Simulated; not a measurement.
Reactions of `C=C[SiH2]Br`.

Gas-phase electronic energies from the program, PBE0-D4/def2-TZVP geometries. CBS: MP2 limit from def2 TZ/QZ plus the TZ coupled-cluster correction, frozen cores. This one scheme is used for every species. Functionals use def2-TZVPP. For Br, Ga outer-core shells are correlated without core-valence functions, which leaves a few kJ/mol of doubt a bond. Scalar relativity is left out up to krypton. Each species was taken in one conformer, which may not be the lowest.

| reaction | PBE-D4 (kJ/mol) |
| --- | --- |
| `C=C[SiH2]Br` + `CC(=O)O[SiH3]` → `C=C[SiH2]O[SiH3]` + `CC(=O)Br` | 19 |
| `C=C[SiH2]Br` + `O=CN[SiH3]` → `C=CN([SiH3])C=O` + `[SiH3]Br` | 43 |
| `C=C[SiH2]Br` + `BO` → `BO[SiH2]Br` + ethylene | -68 |
| `C=C[SiH2]Br` + `O[SiH](F)F` → `C=C[SiH2]O[SiH](F)F` + HBr | -5 |
| `C=C[SiH2]Br` → `[SiH3]/C=C/Br` | 131 |
| `C=C[SiH2]Br` + HCl → `C=C[SiH2]Cl` + HBr | -2 |
| `C=C[SiH2]Br` + `C=N` → `C=N[SiH2]Br` + ethylene | -29 |
| `C=C[SiH2]Br` + `C=[N][AlH2]` → `C=[N][AlH][SiH2]Br` + ethylene | -16 |
| `C=C[SiH2]Br` + `[NH2][Ga]([Cl])[Cl]` → `C=C[SiH2]Cl` + `[NH2][Ga]([Cl])[Br]` | -13 |
| `C=C[SiH2]Br` + `BN` → `BN[SiH2]C=C` + HBr | 59 |

Give the CCSD(T)/CBS values in the same order. (Best estimate.)

The calculation gave: 20, 52, -83, -13, 145, 0, -33, -4, -13, 54 kJ/mol.

Largest T1 diagnostic: 0.015, for `O=CN[SiH3]`.

Wall-clock times of runs on species here (2 to 13 atoms): PBE-D4/def2-TZVPP single point (24 runs), 0.25 to 4.5 s each on 2 to 4 threads, plus one NVIDIA H100 GPU for one of the runs; PBE0-D4/def2-TZVP vibrational analysis (21 runs), 1.5 s to 5 min each on 2 to 4 threads. They ran on various AMD EPYC, Arm Neoverse and Intel Xeon processors (where recorded). Some hosts and some GPUs were shared, so the times are rough. The program was a development build.
